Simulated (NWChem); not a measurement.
```
              SMILES    formula       geometry optimised at
-  -----------------  ---------  --------------------------
A     ClB(B(Cl)Cl)Cl      B2Cl4  B3LYP/6-31G* (spherical d)
B            C(C#C)C       C4H6               PBE0/def2-SVP
C  [SiH2]1N=CC(=O)O1  C2H3NO2Si               PBE0/def2-SVP
D           C(C)=C=C       C4H6               PBE0/def2-SVP
```

Rank by dipole moment, lowest first, as NWChem gives it at CAM-B3LYP/def2-SVP. Flexible species stand in one conformer each, which need not be the lowest.

A (0.00 D), D (0.43 D), B (0.73 D), C (2.60 D)
